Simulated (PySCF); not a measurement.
Dipole moment (D) of eight silicon and germanium compounds: PBE beside M06-2X, computed with PySCF for isolated molecules in the bases named; differences from unrounded values. The eight are the first of their class met in an unordered collection, after screening for sound electronic states; none was chosen by its value, except that the dipole had to exceed 0.05 D. Each molecule has one DFT geometry for both levels.

| molecule | basis | M06-2X | PBE | difference |
|---|---|---|---|---|
| C4H7ClSi, SMILES [SiH3]C(=C=CCl)C | def2-TZVP | 2.03 | 1.90 | -0.13 |
| C₂H₈FNSi₂, SMILES [Si@H](F)(N[SiH3])C=C | def2-TZVP | 2.00 | 1.85 | -0.15 |
| CH7ClGeSi, SMILES Cl[SiH2][CH2][GeH3] | def2-TZVP | 2.00 | 1.86 | -0.14 |
| BF₂H₃O₂Si, SMILES OB(O)[SiH](F)F | def2-TZVP | 2.07 | [?] | [?] |
| Si(H)(Cl)2(OMe) (CH4Cl2OSi), SMILES CO[SiH](Cl)Cl | def2-TZVP | 2.11 | [?] | [?] |
| C₂H₄ClFSi₂, SMILES C#C[Si@H](F)[SiH2]Cl | def2-TZVP | 2.30 | [?] | [?] |
| CH5F2NSi, SMILES [SiH2](C(F)F)N | def2-TZVP | 2.83 | 2.60 | -0.24 |
| C2H3Cl2FSi, SMILES F/C(=C/Cl)[SiH2]Cl | def2-TZVP | 1.29 | 1.19 | -0.11 |

Question: Some entries are withheld; supply them. (The exact figures need the calculation; the answer reports its results.)

Answer: 
- BF₂H₃O₂Si, SMILES OB(O)[SiH](F)F, PBE: 2.10
- BF₂H₃O₂Si, SMILES OB(O)[SiH](F)F, difference: 0.02
- Si(H)(Cl)2(OMe) (CH4Cl2OSi), SMILES CO[SiH](Cl)Cl, PBE: 1.92
- Si(H)(Cl)2(OMe) (CH4Cl2OSi), SMILES CO[SiH](Cl)Cl, difference: -0.19
- C₂H₄ClFSi₂, SMILES C#C[Si@H](F)[SiH2]Cl, PBE: 2.01
- C₂H₄ClFSi₂, SMILES C#C[Si@H](F)[SiH2]Cl, difference: -0.30

PBE lies below M06-2X in 7 and above it in 1 of the eight; the mean signed difference is -0.15 and the largest -0.30 D.
